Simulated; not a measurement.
Start from `FCC(F)=C(F)F` and change one atom or group to get `FC=C(F)F`.

PBE0-D4/def2-TZVP geometries, multiplicity 1. Each molecule was computed in one conformer, which needn't be the lowest.

| property | `FCC(F)=C(F)F` |
| --- | --- |
| HOMO–LUMO gap (ωB97M-V/def2-TZVPP) / eV | 12.08 |
| size of the dipole moment (PBE/def2-TZVPP) / D | 1.73 |
| HOMO energy (PBE0/def2-TZVPP) / eV | -7.77 |
| HOMO energy (ωB97M-V/def2-TZVPP) / eV | -10.03 |
| HOMO–LUMO gap (PBE/def2-TZVPP) / eV | 5.22 |
| zero-point energy (PBE0-D4/def2-TZVP) / kJ/mol | 133.2 |

(1) What does the change do to each property? (Best estimate.)

Answers

(1) The program gave:
| property | `FC=C(F)F` | shift |
| --- | --- | --- |
| HOMO–LUMO gap (ωB97M-V/def2-TZVPP) / eV | 12.70 | 0.62 |
| size of the dipole moment (PBE/def2-TZVPP) / D | 1.09 | -0.64 |
| HOMO energy (PBE0/def2-TZVPP) / eV | -7.56 | 0.21 |
| HOMO energy (ωB97M-V/def2-TZVPP) / eV | -9.85 | 0.18 |
| HOMO–LUMO gap (PBE/def2-TZVPP) / eV | 5.70 | 0.48 |
| zero-point energy (PBE0-D4/def2-TZVP) / kJ/mol | 78.0 | -55.2 |

With PBE0 the HOMO rises by 0.21 eV and the LUMO rises by 0.74 eV, so the gap widens by about 0.53 eV. PBE moves the HOMO by 0.23 eV and ωB97M-V by 0.18 eV. The zero-point energy changes by -55.2 kJ/mol with -9 modes. Dipoles are sizes alone; their direction can turn.

Positive LUMOs are unbound, so they and the gaps depend on the basis.

Wall-clock times of runs on species here (6 to 9 atoms): PBE0-D4/def2-TZVPP single point (2 runs), 1.4 to 2.7 s each; B97M-V/def2-TZVPP single point (2 runs), 3.8 to 7.5 s each; PBE0-D4/def2-TZVP relaxation (2 runs), 12 to 29 s each; PBE0-D4/def2-TZVP vibrational analysis (2 runs), 42 s to 2.1 min each. They ran on 2 to 4 threads of Arm Neoverse V2 (where recorded). Some hosts were shared, and the program was a development build.
